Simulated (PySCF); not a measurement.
Isomers of C5H14N2Si2, mass 158.070 u with the commonest isotopes. Method used: PBE0/pcSseg-1 in PySCF (dipole) on a GFN2-xTB geometry, gas phase. One conformer each, none proved a minimum here; rigid rotors.

Problem. Order these by out-of-plane moment Σ m c² = (Ia + Ib − Ic)/2, smallest first.
A. `[CH3:1][SiH2:2][CH2:3][Si@@H:4]([C:5]#[N:6])[N:7]([CH3:8])[CH3:9]` with C1–Si2–C3–Si4 60°, Si2–C3–Si4–C5 47°, C3–Si4–N7–C8 -158°
B. `[CH3:1]/[CH:2]=[CH:3]/[Si@H:4]1[CH2:5][CH2:6][NH:7][SiH2:8][NH:9]1` with C2–C3–Si4–C5 -118°, C3–Si4–C5–C6 160°, Si4–C5–C6–N7 -65°, C5–C6–N7–Si8 68°, C6–N7–Si8–N9 -41°
C. `[CH3:1][CH:2]([CH3:3])[Si@H:4]([CH2:5][C:6]#[N:7])[SiH2:8][NH2:9]` with C1–C2–Si4–C5 74°, C2–Si4–C5–C6 -72°, C2–Si4–Si8–N9 114°, Si4–Si8–N9–H -46° and 174°
D. `[CH3:1][Si@H:2]1[NH:3][CH2:4][SiH2:5][N:6]1[CH:7]1[CH2:8][CH2:9]1` with Si5–N6–C7–C8 -8°, C1–Si2–N3–C4 138°, Si2–N3–C4–Si5 -23°, N3–C4–Si5–N6 15°, C4–Si5–N6–C7 -177°
E. `[CH3:1][CH2:2][N:3]([SiH3:4])[SiH2:5][CH2:6][CH2:7][C:8]#[N:9]` with C1–C2–N3–Si4 83°, C2–N3–Si5–C6 -152°, N3–Si5–C6–C7 55°, Si5–C6–C7–C8 -177°

Solution. D (40.83 u·Å²), B (54.96 u·Å²), E (55.67 u·Å²), A (57.27 u·Å²), C (114.32 u·Å²).

Problem. Order these by rotational constant A, smallest first.
A. `[CH3:1][SiH2:2][CH2:3][Si@@H:4]([C:5]#[N:6])[N:7]([CH3:8])[CH3:9]` with C1–Si2–C3–Si4 60°, Si2–C3–Si4–C5 47°, C3–Si4–N7–C8 -158°
B. `[CH3:1]/[CH:2]=[CH:3]/[Si@H:4]1[CH2:5][CH2:6][NH:7][SiH2:8][NH:9]1` with C2–C3–Si4–C5 -118°, C3–Si4–C5–C6 160°, Si4–C5–C6–N7 -65°, C5–C6–N7–Si8 68°, C6–N7–Si8–N9 -41°
C. `[CH3:1][Si@H:2]1[NH:3][CH2:4][SiH2:5][N:6]1[CH:7]1[CH2:8][CH2:9]1` with Si5–N6–C7–C8 -8°, C1–Si2–N3–C4 138°, Si2–N3–C4–Si5 -23°, N3–C4–Si5–N6 15°, C4–Si5–N6–C7 -177°
D. `[CH3:1][CH:2]([CH3:3])[Si@H:4]([CH2:5][C:6]#[N:7])[SiH2:8][NH2:9]` with C1–C2–Si4–C5 74°, C2–Si4–C5–C6 -72°, C2–Si4–Si8–N9 114°, Si4–Si8–N9–H -46° and 174°

Solution. D (1234 MHz), C (1611 MHz), A (1682 MHz), B (2187 MHz).

Problem. Order these by rotational constant B, smallest first.
A. `[CH3:1][CH2:2][N:3]([SiH3:4])[SiH2:5][CH2:6][CH2:7][C:8]#[N:9]` with C1–C2–N3–Si4 83°, C2–N3–Si5–C6 -152°, N3–Si5–C6–C7 55°, Si5–C6–C7–C8 -177°
B. `[CH3:1][Si@H:2]1[NH:3][CH2:4][SiH2:5][N:6]1[CH:7]1[CH2:8][CH2:9]1` with Si5–N6–C7–C8 -8°, C1–Si2–N3–C4 138°, Si2–N3–C4–Si5 -23°, N3–C4–Si5–N6 15°, C4–Si5–N6–C7 -177°
C. `[CH3:1]/[CH:2]=[CH:3]/[Si@H:4]1[CH2:5][CH2:6][NH:7][SiH2:8][NH:9]1` with C2–C3–Si4–C5 -118°, C3–Si4–C5–C6 160°, Si4–C5–C6–N7 -65°, C5–C6–N7–Si8 68°, C6–N7–Si8–N9 -41°
D. `[CH3:1][SiH2:2][CH2:3][Si@@H:4]([C:5]#[N:6])[N:7]([CH3:8])[CH3:9]` with C1–Si2–C3–Si4 60°, Si2–C3–Si4–C5 47°, C3–Si4–N7–C8 -158°
E. `[CH3:1][CH:2]([CH3:3])[Si@H:4]([CH2:5][C:6]#[N:7])[SiH2:8][NH2:9]` with C1–C2–Si4–C5 74°, C2–Si4–C5–C6 -72°, C2–Si4–Si8–N9 114°, Si4–Si8–N9–H -46° and 174°

Solution. A (541.5 MHz), C (633.0 MHz), D (675.6 MHz), E (937.9 MHz), B (1067 MHz).

```json
{"SMILES": "C[SiH2]C[Si@@H](C#N)N(C)C", "point group": "C1", "Ia (u·Å²)": "300.50", "Ib (u·Å²)": "748.08", "Ic (u·Å²)": "934.03", "κ": "-0.76", "μa (D)": "0.90", "μb (D)": "4.12", "μc (D)": "0.99"}
{"SMILES": "C/C=C/[Si@H]1CCN[SiH2]N1", "point group": "C1", "Ia (u·Å²)": "231.08", "Ib (u·Å²)": "798.35", "Ic (u·Å²)": "919.52", "κ": "-0.90", "μa (D)": "1.53", "μb (D)": "0.01", "μc (D)": "0.85"}
{"SMILES": "C[Si@H]1NC[SiH2]N1C1CC1", "point group": "C1", "Ia (u·Å²)": "313.69", "Ib (u·Å²)": "473.85", "Ic (u·Å²)": "705.88", "κ": "-0.22", "μa (D)": "0.62", "μb (D)": "0.24", "μc (D)": "0.07"}
{"SMILES": "CCN([SiH3])[SiH2]CCC#N", "point group": "C1", "Ia (u·Å²)": "230.44", "Ib (u·Å²)": "933.24", "Ic (u·Å²)": "1052.34", "κ": "-0.93", "μa (D)": "4.61", "μb (D)": "1.14", "μc (D)": "0.56"}
{"SMILES": "CC(C)[Si@H](CC#N)[SiH2]N", "point group": "C1", "Ia (u·Å²)": "409.52", "Ib (u·Å²)": "538.84", "Ic (u·Å²)": "719.72", "κ": "-0.11", "μa (D)": "1.71", "μb (D)": "1.01", "μc (D)": "1.66"}
```

Timing: 5 timed runs behind this (PBE0/pcSseg-1 NMR shielding; inputs of 23 atoms) took 51 to 72 s of wall time each (median 68 s), on one thread of various Arm Neoverse and Intel Xeon processors. The hosts were shared with other jobs.
